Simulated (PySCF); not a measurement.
Cluster models of a semiconductor or oxide, Si5H12, surface changed. All species are isolated molecules in the gas phase. One relaxed conformer stands for each flexible species; it need not be the lowest. Strings in code marks are SMILES.

Computed with PySCF with ωB97X-D3(BJ)/def2-TZVP // PBE0-D3(BJ)/def2-SVP. Excitations are Tamm–Dancoff values on a coarser integration grid. The basis has no diffuse functions, so Rydberg states are missing or too high.

```csv
species,S1 excitation (TDA) (eV),HOMO (eV),T1 excitation (TDA) (eV),HOMO–LUMO gap (eV),S1 oscillator strength
one H of a SiH3 unit replaced by fluoro (`F[SiH2][Si]([SiH3])([SiH3])[SiH3]` (F–Si–Si–Si torsion 180°)),6.11,-10.29,5.46,11.20,0.012
one H of a SiH3 unit replaced by chloro (`[Si]([SiH3])([SiH3])([SiH2]Cl)[SiH3]` (Si–Si–Si–Cl torsion 59°)),6.18,-10.17,5.56,11.18,0.014
one H of a SiH3 unit replaced by amino (`N[SiH2][Si]([SiH3])([SiH3])[SiH3]`),6.04,-9.71,5.56,11.04,0.007
"one H of a SiH3 unit replaced by mercapto (`[SiH3][Si]([SiH3])([SiH3])[SiH2]S` (Si–Si–Si–S torsion -59°, Si–Si–S–H torsion -180°))",6.08,-9.95,5.63,11.14,0.000
one H of a SiH3 unit replaced by ethynyl (`C#C[SiH2][Si]([SiH3])([SiH3])[SiH3]`),5.86,-9.90,4.97,11.28,0.002
one H of a SiH3 unit replaced by cyano (`N#C[SiH2][Si]([SiH3])([SiH3])[SiH3]`),6.58,-10.53,5.73,11.51,0.003
one H of a SiH3 unit replaced by bromo (`[SiH3][Si]([SiH3])([SiH3])[SiH2]Br` (Si–Si–Si–Br torsion 59°)),6.00,-10.02,5.40,10.91,0.036
one H of a SiH3 unit replaced by boryl (`B[SiH2][Si]([SiH3])([SiH3])[SiH3]`),4.24,-9.76,3.43,9.33,0.089
```
